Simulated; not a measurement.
Ideal-gas functions of `N=C=C[O][AlH2]` at 400 K and 1 bar, from a frequency run at PBE0-D4/def2-TZVP.

Molar mass 85.04 g/mol, point group C1 (symmetry number 1), electronic degeneracy 1, moments of inertia 48.791, 230.52, 274.941 u Å². Harmonic wavenumbers (cm⁻¹, unscaled): 74, 83, 187, 258, 395, 534, 604, 639, 672, 739, 786, 893, 1066, 1120, 1286, 1429, 1945, 1976, 2130, 3191, 3436.

Use S(trans) = R[1.5 ln M + 2.5 ln T − 1.1517]; rotational temperatures θ = 24.2544 K / I; S(rot) = R[ln(√π/σ · √(T³/θAθBθC)) + 1.5]; for each mode x = 1.438777 ν̃/T, S = R[x/(eˣ − 1) − ln(1 − e⁻ˣ)] and H = RT x/(eˣ − 1); 1 cm⁻¹ = 0.0119627 kJ/mol; R = 8.31446 J/(mol·K).

Task: By hand: the entropy, in J/(mol·K).

Result: Translation 170.4. Rotation: θ = 0.4971, 0.1052, 0.0882 K, giving 114.3. Vibration, mode by mode: 19.34, 18.40, 11.77, 9.23, 6.06, 4.06, 3.33, 3.01, 2.74, 2.27, 1.99, 1.46, 0.89, 0.76, 0.46, 0.30, 0.06, 0.06, 0.03, 0.00, 0.00, in all 86.2. Electronic 0.0. Sum 370.9 J/(mol·K).

Task: By hand: H − E and G − E in kJ/mol, counted from the electronic energy.

Result: Zero-point energy ½ × 23443 × 0.0119627 = 140.2; thermal vibration 17.8; translation, rotation and pV give 4 RT = 13.3. H − E = 171.3 kJ/mol, and G − E = 171.3 − 400 × 370.9/1000 = 22.9 kJ/mol.

Vibration gives 23 % of the entropy, 37.7 J/(mol·K) of it from the modes under 150 cm⁻¹: soft modes count most, and the harmonic formula is weakest for them. The sum counts one conformer and one mirror image; others add a mixing term.

Wall times of runs on this molecule (9 atoms): PBE0-D4/def2-TZVP relaxation, 87 s; PBE0-D4/def2-TZVP vibrational analysis, 2.4 min. They ran on 2 threads of Arm Neoverse V2. The hosts were shared with other jobs. The program was a development build.
